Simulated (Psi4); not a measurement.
## MP2, SCS-MP2 and SOS-MP2 from spin components

System: C₃H₈N, charge -1, singlet, at a GFN2-xTB geometry (a gas-phase anion, which may not be bound at this level). Level: Psi4 with MP2/STO-3G. Sums are taken with unrounded values, so a last digit can differ.

The Psi4 input:
```
memory 2 GB

molecule mol {
-1 1
N     0.001546    0.029851    0.378522
C    -0.002249    1.469584   -0.201896
C     1.174442   -0.652834   -0.084420
C    -1.173850   -0.655085   -0.074649
H     0.883755    1.937223    0.347793
H    -0.884542    1.935528    0.355151
H     1.246424   -0.719139   -1.194192
H     1.205142   -1.682705    0.312765
H     2.059148   -0.119681    0.269251
H    -1.254938   -0.721537   -1.183784
H    -2.056603   -0.123626    0.286377
H    -1.199269   -1.685009    0.322770
}

set {
  basis sto-3g
  reference rhf
  freeze_core true
}

energy('mp2')
print_variables()
```

It gave an SCF energy of -170.325647 Eh, a same-spin correlation energy of -0.020409 Eh and an opposite-spin one of -0.171037 Eh.

Q: Work out the MP2, SCS-MP2 (6/5 and 1/3) and SOS-MP2 (1.3 and 0) correlation and total energies.

A: MP2: -0.171037 + (-0.020409) = -0.191445 Eh, total -170.517092 Eh, as the program printed. SCS-MP2: 1.2 × (-0.171037) + (-0.020409)/3 = -0.212047 Eh, total -170.537694 Eh. SOS-MP2: 1.3 × (-0.171037) = -0.222348 Eh, total -170.547995 Eh. Opposite spins carry 89 % of the MP2 correlation in this minimal basis. Same-spin pairs are already kept apart by exchange, but STO-3G also lacks the polarization functions that they need, so their share grows in larger bases. The scaling factors are meant for those, and the scaled energies here only show the arithmetic.
